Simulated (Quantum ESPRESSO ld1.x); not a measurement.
Cf28+, configuration [Xe] 4f14 5d2 (the NIST ground configuration).

All-electron calculation, scalar-relativistic Kohn-Sham, revPBE, spin-unpolarised, spherical densities, point nucleus. Program: ld1.x of Quantum ESPRESSO 7.5.

Energy parts (hartree):
| part | energy |
|---|---|
| total | -32628.305 |
| kinetic | 39702.659 |
| electron-nucleus | -81782.380 |
| Hartree | 9951.035 |
| exchange-correlation | -499.619 |

Orbitals (lengths in bohr, moments of r in powers of bohr; <r^-3> diverges for s and p1/2; r(90%) holds 90 % of the orbital's charge):
| orbital | occ. | eigenvalue (hartree) | <1/r> | r(90%) | <r^4> | <r^-3> |
|---|---|---|---|---|---|---|
| 1s | 2 | -5020.59 | 139.0 | 0.0231 | 1.378e-07 | - |
| 2s | 2 | -985.225 | 32.76 | 0.0813 | 0.00001827 | - |
| 2p | 6 | -802.720 | 26.21 | 0.0809 | 0.00001793 | 62540 |
| 3s | 2 | -274.480 | 11.99 | 0.197 | 0.0006411 | - |
| 3p | 6 | -224.588 | 10.18 | 0.209 | 0.0008082 | 15590 |
| 3d | 10 | -185.929 | 9.366 | 0.197 | 0.0006284 | 1627 |
| 4s | 2 | -92.3930 | 5.274 | 0.410 | 0.01231 | - |
| 4p | 6 | -76.0468 | 4.556 | 0.449 | 0.01756 | 4300 |
| 4d | 10 | -61.2483 | 4.125 | 0.473 | 0.02115 | 417.1 |
| 4f | 14 | -46.1884 | 3.803 | 0.472 | 0.02068 | 96.99 |
| 5s | 2 | -40.4017 | 2.556 | 0.783 | 0.1670 | - |
| 5p | 6 | -34.6604 | 2.249 | 0.863 | 0.2456 | 1307 |
| 5d | 2 | -28.9690 | 2.015 | 0.945 | 0.3485 | 122.5 |

The highest occupied level is 5d at -788.29 eV. Summed over all electrons, <r^2> = 8.217 bohr^2, which gives a Langevin (diamagnetic) susceptibility term of -6.51 x 10^-6 cm^3/mol. The density falls to 0.001 e/bohr^3 at r = 1.48 bohr. For comparison, the ionisation energy in NIST's Atomic Spectra Database is 814 eV (theoretical). In exact Kohn-Sham theory the highest level is minus the ionisation energy, but local and semilocal functionals leave it too shallow, through self-interaction and a potential that decays too fast; potentials with the right tail come closer.

Beside tabulated values, note that spin-unpolarised runs miss the spin-polarisation part of the exchange energy of open shells, and scalar-relativistic runs lack spin-orbit coupling.

Cost: the run behind this took 0.73 s on one thread of Intel Xeon at 2.6 GHz. The host was shared, so the time is rough.
